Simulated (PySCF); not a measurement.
HOMO energy and vertical ionisation energy

ωB97X-D3(BJ)/ma-def2-TZVP single points (PySCF) on relaxed neutral molecules. The ionisation energy is the difference of two SCF energies at the neutral's structure.

| molecule | −ε(HOMO) / eV | vertical ionisation energy / eV |
| --- | --- | --- |
| 4-fluorotoluene, `Cc1ccc(F)cc1` (C7H7F) | 9.06 | 8.84 |
| `Cc1cccc(F)c1` (C7H7F) | 9.21 | 8.98 |
| `FCc1ccccc1` (C7H7F) | 9.68 | 9.43 |
| `CC(C)F` (C3H7F) | 11.74 | 11.84 |
| ethyl fluoride, `CCF` (C2H5F) | 11.94 | 12.28 |
| `CC(C)(F)F` (C3H6F2) | 12.04 | 12.04 |
| 1,1-difluoroethane, `CC(F)F` (C2H4F2) | 12.24 | ? |
| methyl fluoride, `CF` (CH3F) | 12.47 | 13.12 |

Fit a straight line to the complete rows and predict the ionisation energy of 1,1-difluoroethane, `CC(F)F` (C2H4F2).

IE = -2.046 + 1.193·(−ε) (7 points, rms 0.17 eV, correlation 0.995). At 12.24 this gives 12.56 eV; the calculation itself gave 12.50 eV, so the fit is off by 0.06.

(1,1-difluoroethane) Run with `OMP_NUM_THREADS=1 python redox_run.py task.json out` on 1 thread of Arm Neoverse V2, a shared host. Structures, frequencies and single points: 2.7 min of wall time.
